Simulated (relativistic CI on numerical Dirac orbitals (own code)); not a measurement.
# What each ingredient does to the levels of Db87+

Base calculation: Dirac-Coulomb-Breit CI, KLI orbitals optimised for each configuration, QED by a radiative potential, unscaled Slater integrals.

CI space (outside the closed core [Ne]): 3s2.3p6, 3s2.3p5.3d, 3s.3p6.3d, 3s2.3p5.4s, 3s2.3p5.4p, 3s2.3p5.4d, 3s2.3p5.4f, 3s.3p6.4s, 3s.3p6.4p, 3p6.3d.4p, 3s.3p6.4d, 3s.3p6.4f, 3s2.3p5.5s, 3s2.3p5.5p, 3s2.3p5.5d, 3s2.3p5.5f, 3s2.3p5.5g, 3s2.3p5.6s, 3s.3p6.5s, 3s2.3p5.6p, 3s2.3p5.6d, 3s.3p6.5p, 3p6.3d2, 3p5.3d3, 3p5.3d2.4s, 3p5.3d2.4p, 3p5.3d2.4d, 3p5.3d2.4f, 3p6.3d.4s, 3p5.3d.4s2, 3p5.3d.4s.4p, 3p5.3d.4s.4d, 3p5.3d.4s.4f. Double excitations out of closed p, d and f shells are left out; levels of such configurations are missing from the list, as are those of other unlisted configurations, and high levels can miss mixing partners. These lack a partner that the ground configuration has and come out too high: 3s2.3p5.5s, 3s2.3p5.5p, 3s2.3p5.5d, 3s2.3p5.5f, 3s2.3p5.5g.

Variants: (1) Breit term removed; (2) configuration mixing switched off. Shifts of the energy above 3s2.3p6 1S_0, in eV, for the lowest level and the first level of each name with at least 55 % of one term (blank where a level changes its place among those of its configuration and J or its character, or is not in the variant):

| Level | Base | Δ(1) | Δ(2) |
| --- | --- | --- | --- |
| 3s2.3p6 1S_0 | 0.00 | 0.00 | 0.00 |
| 3s2.3p5.3d 3P°_0 | 378.01 | +1.49 | -1.06 |
| 3s2.3p5.3d 3P°_1 | 397.86 | +3.24 | -1.06 |
| 3s2.3p5.3d 3F°_4 | 781.77 | +12.70 | -0.96 |
| 3s2.3p5.3d 3D°_3 | 808.49 | +10.74 | -1.09 |
| 3s2.3p5.3d 1P°_1 | 854.44 | +10.23 | -1.09 |
| 3s2.3p5.3d 3F°_2 | 2424.92 | +24.79 | -0.99 |
| 3s.3p6.3d 3D_1 | 2817.10 | +7.48 | -0.53 |
| 3s.3p6.3d 3D_2 | 2829.31 | +8.81 | -0.55 |
| 3s.3p6.3d 3D_3 | 3210.48 | +15.97 | -0.58 |
| 3s.3p6.3d 1D_2 | 3234.31 | +14.75 | -0.55 |
| 3s2.3p5.4s 3P°_2 | 5099.78 | +10.31 | -0.75 |
| 3s2.3p5.4s 1P°_1 | 5106.49 | +10.45 | -0.76 |
| 3p6.3d2 3F_2 | 5660.09 | +16.68 | +0.34 |
| 3p6.3d2 3P_0 | 5701.66 | +13.11 | +0.16 |
| 3s2.3p5.4p 3D_3 | 6042.48 | +12.30 | -0.90 |
| 3s2.3p5.4p 1P_1 | 6042.51 | +12.07 | -0.65 |
| 3p6.3d2 3F_3 | 6047.76 | +24.10 | +0.44 |
| 3s2.3p5.4p 3P_2 | 6052.33 | +11.65 | -0.95 |
| 3p6.3d2 1G_4 | 6069.00 | +26.79 | +0.51 |
| 3p6.3d2 3P_1 | 6074.89 | +20.58 | +0.39 |
| 3s2.3p5.4p 1S_0 | 6086.02 | +10.86 | -0.53 |

At this charge energies of transitions that change n are usually good to better than 1 %, and those within a shell (Δn = 0) to a few per cent.

Ionisation energy from the two ground configurations alone: base 13301.8 eV; Breit term removed 13322.5 eV. The NIST ASD value (theoretical) is 13300 eV.

LS names give the leading component of a level, which can be under half, so a name can repeat, a term be missing and a line seem to break the LS rules.

Cost: 3 timed runs behind this needed 1.9 to 5.8 s of wall time each, on one thread of Intel Xeon Platinum 8375C (Ice Lake). The hosts were shared with other jobs, which can slow a run.
